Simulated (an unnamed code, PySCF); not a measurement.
tert-butanol (C4H10O), SMILES CC(C)(C)O. Atoms are numbered in the order given.

```xyz
15

C     -0.0651    -1.3843    -0.6200
C     -0.0040     0.0018     0.0192
C     -0.5173     1.0655    -0.9497
C      1.4133     0.3240     0.4690
O     -0.7854     0.0170     1.2037
H      0.5678    -1.4468    -1.5184
H      0.2696    -2.1468     0.0988
H     -1.0973    -1.6286    -0.9221
H     -0.5054     2.0537    -0.4666
H      0.0949     1.1138    -1.8632
H     -1.5542     0.8462    -1.2548
H      2.1073     0.3376    -0.3839
H      1.7585    -0.4278     1.1940
H      1.4380     1.3074     0.9610
H     -1.6941    -0.1844     0.9555
```
Charge 0, spin multiplicity 1.

The structure is a stationary point at PBE0-D3(BJ)/def2-SVP. Other conformers were not sampled.

Two levels are set side by side: PBE-D3(BJ)/def2-SVP (unnamed code) and PBE0-D3(BJ)/def2-SVP (unnamed code). Each level has its own optimised geometry; the coordinates shown are those of the second. Frequencies come from the Hessian of PySCF at each geometry. Differences are taken from unrounded values.

```tsv
quantity	PBE0-D3(BJ)
mean bond length (Å)	1.205
bond C1–C2 (Å)	1.528
bond C2–C3 (Å)	1.528
bond C2–C4 (Å)	1.522
bond C2–O5 (Å)	1.419
bond C1–H6 (Å)	1.101
bond C1–H7 (Å)	1.100
bond C1–H8 (Å)	1.103
bond C3–H9 (Å)	1.100
bond C3–H10 (Å)	1.101
bond C3–H11 (Å)	1.103
bond C4–H12 (Å)	1.100
bond C4–H13 (Å)	1.100
bond C4–H14 (Å)	1.100
bond O5–H15 (Å)	0.963
highest harmonic wavenumber (cm⁻¹)	3870
mean harmonic wavenumber (cm⁻¹)	1530
zero-point energy (kcal/mol)	85.30
```

Task: What does PBE-D3(BJ) give, and how far is it from PBE0-D3(BJ)? (Estimate from the structure and the level; the computed values follow.)

Result: 
| quantity | PBE-D3(BJ) | PBE-D3(BJ) minus PBE0-D3(BJ) |
|---|---|---|
| mean bond length (Å) | 1.214 | 0.009 |
| bond C1–C2 (Å) | 1.538 | 0.010 |
| bond C2–C3 (Å) | 1.538 | 0.010 |
| bond C2–C4 (Å) | 1.531 | 0.010 |
| bond C2–O5 (Å) | 1.435 | 0.016 |
| bond C1–H6 (Å) | 1.109 | 0.008 |
| bond C1–H7 (Å) | 1.108 | 0.008 |
| bond C1–H8 (Å) | 1.111 | 0.008 |
| bond C3–H9 (Å) | 1.108 | 0.008 |
| bond C3–H10 (Å) | 1.109 | 0.008 |
| bond C3–H11 (Å) | 1.111 | 0.008 |
| bond C4–H12 (Å) | 1.108 | 0.008 |
| bond C4–H13 (Å) | 1.108 | 0.008 |
| bond C4–H14 (Å) | 1.108 | 0.008 |
| bond O5–H15 (Å) | 0.975 | 0.012 |
| highest harmonic wavenumber (cm⁻¹) | 3689 | -181 |
| mean harmonic wavenumber (cm⁻¹) | 1479 | -51 |
| zero-point energy (kcal/mol) | 82.47 | -2.83 |

GGA bonds tend to be longer and softer than those of functionals with exact exchange. Differences between two approximate levels are no errors against the true value.
